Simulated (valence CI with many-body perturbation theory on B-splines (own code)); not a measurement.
**Bh¹⁰⁰⁺: one-electron terms**

Level of theory: configuration interaction combined with many-body perturbation theory (CI+MBPT): five valence electrons over a frozen Dirac-Fock core [He], radial functions for each j: 11 s, 11 p, 10 d, 8 f, 5 g, 2 h, with the one-electron correlation potential Σ1, the two-electron term Σ2, the three-electron term Σ3, Breit, model QED; selected CI, second order for the rest, scaled by the run's own slope (own B-spline code, finite nucleus).

The last digits are not significant, and no measured levels were compared; by estimate large intervals hold to a few tenths of a per cent, small ones and those within an open d or f shell to about a per cent. Among the levels kept, up to 5600 cm⁻¹ of a level comes from second order outside the variational space, and about a tenth of that is noise between levels of different J, which matters for small intervals.

These are the spectroscopic orbitals of the CI (the correlating ones are not listed), shaped by the core and the other valence electrons. h is the expectation value of the core's Dirac-Fock operator, without the valence repulsion; Σ1 is computed up to l = 3 at one energy for each symmetry, that of its lowest orbital but kept below the first core excitation, so for empty shells it is not the orbital's own correlation shift; Breit and QED include the response of the core, and the two lowest orbitals of each symmetry also the frequency dependence of Breit exchange, which makes a step in that column.

```tsv
Orbital	h (hartree)	Σ1 (cm⁻¹)	Breit (cm⁻¹)	QED (cm⁻¹)	⟨r⟩ (bohr)
2s1/2	-1784.2	-2390	490636	710286	0.04299
3s1/2	-749.13	-655	129312	197762	0.1055
4s1/2	-404.49	-260	49026	78642	0.1980
5s1/2	-251.71	-128	23874	38660	0.3202
6s1/2	-171.33	-71.7	13349	21722	0.4721
7s1/2	-124.01	-44.2	8199	13381	0.6536
2p1/2	-1772.2	-9236	1023915	153114	0.03369
3p1/2	-746	-2265	251562	32092	0.09674
4p1/2	-403.27	-876	91343	12157	0.1897
5p1/2	-251.12	-426	44084	5875	0.3123
6p1/2	-171	-238	24542	3275	0.4646
7p1/2	-123.81	-146	15038	2009	0.6465
2p3/2	-1435	-2396	193164	131239	0.04547
3p3/2	-645.49	-622	58589	35008	0.1141
4p3/2	-361.7	-249	37177	14149	0.2130
5p3/2	-230.23	-124	18796	7073	0.3418
6p3/2	-159.1	-70.5	10770	4030	0.5002
7p3/2	-116.4	-43.9	6734	2511	0.6881
3d3/2	-644.41	-248	6975	2485	0.09542
4d3/2	-361.25	-114	3924	1858	0.1947
5d3/2	-230	-60.1	1758	1111	0.3238
6d3/2	-158.96	-35.2	1065	687	0.4826
7d3/2	-116.32	-22.3	687	448	0.6709
3d5/2	-622.22	-165	1944	10246	0.1005
4d5/2	-351.76	-74.5	1113	4986	0.2010
5d5/2	-225.14	-39.1	542	2688	0.3314
6d5/2	-156.15	-22.9	331	1593	0.4917
7d5/2	-114.55	-14.5	215	1016	0.6814
4f5/2	-351.63	-15.8	36.5	-994	0.1721
5f5/2	-225.08	-9.3	30.6	-456	0.3027
6f5/2	-156.12	-5.7	16.1	-246	0.4631
7f5/2	-114.53	-3.7	11.4	-148	0.6531
4f7/2	-347.25	-13.5	11.2	1035	0.1754
5f7/2	-222.81	-7.8	9.4	581	0.3065
6f7/2	-154.81	-4.8	4.8	353	0.4675
7f7/2	-113.71	-3.1	3.4	228	0.6581
5g7/2	-222.8		0.1	-345	0.2671
6g7/2	-154.8		0.2	-199	0.4281
7g7/2	-113.7		0.1	-125	0.6189
5g9/2	-221.48		0.0	275	0.2696
6g9/2	-154.03		0.0	162	0.4309
7g9/2	-113.22		0.0	103	0.6220
6h9/2	-154.03				0.3814
6h11/2	-153.53				0.3834
```

Among the shells of the start configuration 2s2 2p3, Σ1 is largest in size for 2p1/2, where it is 0.0024 % of h.

Lowest root of each symmetry, sizes in configuration state functions:

| J | Parity | Roots | Reference | Variational | Second order | Change by selected CI (cm⁻¹) | Change by second order (cm⁻¹) |
| --- | --- | --- | --- | --- | --- | --- | --- |
| 1/2 | even | 18 | 102 | 31998 | 289893 | -76249 | -973 |
| 3/2 | even | 22 | 157 | 31995 | 606584 | -74380 | -2663 |
| 5/2 | even | 18 | 157 | 32000 | 879846 | -65422 | -2542 |
| 7/2 | even | 8 | 110 | 31995 | 648825 | -50283 | -2707 |
| 9/2 | even | 5 | 67 | 31995 | 495036 | -48253 | -1188 |
| 1/2 | odd | 17 | 101 | 31999 | 328849 | -63013 | -951 |
| 3/2 | odd | 23 | 159 | 31998 | 693723 | -80978 | -1350 |
| 5/2 | odd | 16 | 151 | 31984 | 875559 | -57108 | -2742 |
| 7/2 | odd | 9 | 113 | 32000 | 825913 | -71205 | -1657 |
| 9/2 | odd | 3 | 65 | 31999 | 498348 | -47705 | -536 |
| 11/2 | odd | 2 | 33 | 31990 | 198473 | -72093 | -29 |

Time and hardware: the run behind this took 92 s (wall time) on one thread of Intel Xeon Platinum 8559C (Emerald Rapids). The host was shared with other jobs, which can slow a run.
